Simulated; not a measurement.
Reactions of C2H7FSi2, SMILES `FC1C[SiH]1[SiH3]`.

Calculated with an electronic-structure code (gas phase, PBE0-D4/def2-TZVP geometries, no zero-point term in ΔE). CCSD(T)/CBS is the MP2 limit (def2-TZVPP, def2-QZVPP) plus CCSD(T) − MP2 in def2-TZVPP, frozen cores. DFT in def2-TZVPP. B3LYP here is the variant with VWN-RPA as its local correlation; programs differ in this. For Ga, Ge outer-core shells are correlated without core-valence functions, which leaves a few kJ/mol of doubt a bond. Scalar relativity is left out up to krypton. One conformer a species, not always the lowest. Close contacts that the SMILES don't draw, and that count in the energies: H···Al 1.82 Å in `[AlH2][SiH2][O][AlH][SiH3]`.

| reaction | PBE0-D4 (kJ/mol) | MP2/CBS(def2) (kJ/mol) | B3LYP-D4 (kJ/mol) |
| --- | --- | --- | --- |
| `F[C@H]1C[Si@H]1[SiH3]` + `N=CCF` → `FC/C=N\[SiH3]` + `FC1C[SiH2]1` | 0 | -19 | -14 |
| `F[C@H]1C[Si@H]1[SiH3]` + `O[SiH](F)N[SiH3]` → `F[C@H]1C[Si@@H]1F` + `O[SiH]([SiH3])N[SiH3]` | 61 | 65 | 59 |
| `F[C@H]1C[Si@H]1[SiH3]` + `OCS` → `[SiH3]OCS` + `FC1C[SiH2]1` | -58 | -81 | -76 |
| `F[C@H]1C[Si@H]1[SiH3]` + `O[CH2][ZnH]` → `[SiH3]O[CH2][ZnH]` + `FC1C[SiH2]1` | -65 | -90 | -82 |
| `F[C@H]1C[Si@H]1[SiH3]` + `BC(=C)[SiH2][SiH3]` → `B[Si@@H]1C[C@H]1F` + `C=C([SiH3])[SiH2][SiH3]` | 31 | 31 | 28 |
| `F[C@H]1C[Si@H]1[SiH3]` + `[AlH2][O][SiH2][AlH2]` → `[AlH2][SiH2][O][AlH][SiH3]` + `FC1C[SiH2]1` | -63 | -45 | -33 |
| `F[C@H]1C[Si@H]1[SiH3]` + `[F][GeH2][GaH2]` → `[SiH3][GeH2][GaH2]` + `F[C@H]1C[Si@@H]1F` | -80 | -95 | -81 |
| `F[C@H]1C[Si@H]1[SiH3]` + `F[CH2][Zn][F]` → `[F][Zn][CH2][SiH3]` + `F[C@H]1C[Si@@H]1F` | -217 | -257 | -223 |
| `F[C@H]1C[Si@H]1[SiH3]` + `C=NBF` → `C=NB(F)[SiH3]` + `FC1C[SiH2]1` | 31 | 31 | 28 |
| `F[C@H]1C[Si@H]1[SiH3]` + `CB(O)F` → `CB(F)O[SiH3]` + `FC1C[SiH2]1` | -53 | -76 | -71 |

Q: Give the CCSD(T)/CBS values in the same order. (Best estimate.)

A: The calculation gave: -11, 64, -74, -83, 31, -47, -90, -240, 30, -71 kJ/mol.

Largest T1 diagnostic: 0.017, for `B[Si@@H]1C[C@H]1F`.

Wall times of runs on species here (6 to 15 atoms): PBE0-D4/def2-TZVPP single point (24 runs), 1.2 to 7 s each on 2 to 4 threads, plus one NVIDIA H100 GPU for 2 of the runs; CCSD(T)/def2-QZVPP single point, 14 s on one NVIDIA H100 GPU, with 2 threads; PBE0-D4/def2-TZVP relaxation (24 runs), 11 s to 2.2 min each on 2 to 4 threads, plus one NVIDIA H100 GPU for 3 of the runs; PBE0-D4/def2-TZVP vibrational analysis (15 runs), 35 s to 5 min each on 2 to 4 threads, plus one NVIDIA H100 GPU for one of the runs. They ran on various AMD EPYC, Arm Neoverse and Intel Xeon processors (where recorded). Some hosts and some GPUs were shared, and the program was a development build.
